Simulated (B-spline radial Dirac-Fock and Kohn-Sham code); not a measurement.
# X-ray form factors of actinium in several charge states

Model: configuration-average Dirac-Fock orbitals. Program: a radial B-spline solver.

Configurations: Ac³⁵⁺ [Kr] 4d10 4f8; Ac³⁶⁺ [Kr] 4d10 4f7; Ac³⁹⁺ [Kr] 4d10 4f4. The first column is f₀ of Ac³⁵⁺, the others are differences from it.

```
s (Å⁻¹)   Ac³⁵⁺  Δ Ac³⁶⁺  Δ Ac³⁹⁺
      0  54.000   -1.000   -4.000
   0.05  53.926   -0.997   -3.987
    0.1  53.704   -0.987   -3.950
   0.15  53.338   -0.970   -3.888
    0.2  52.832   -0.948   -3.803
   0.25  52.191   -0.920   -3.697
    0.3  51.424   -0.887   -3.570
   0.35  50.539   -0.849   -3.426
    0.4  49.547   -0.807   -3.266
   0.45  48.458   -0.762   -3.093
    0.5  47.285   -0.714   -2.909
    0.6  44.734   -0.613   -2.521
    0.7  41.996   -0.511   -2.123
    0.8  39.169   -0.411   -1.733
    0.9  36.343   -0.319   -1.367
      1  33.597   -0.236   -1.036
    1.1  30.993   -0.166   -0.748
    1.2  28.576   -0.107   -0.507
    1.4  24.410   -0.026   -0.159
    1.6  21.164   +0.017   +0.037
```

Values without a named source are computed, but for edge energies of neutral atoms, which are taken from tables.
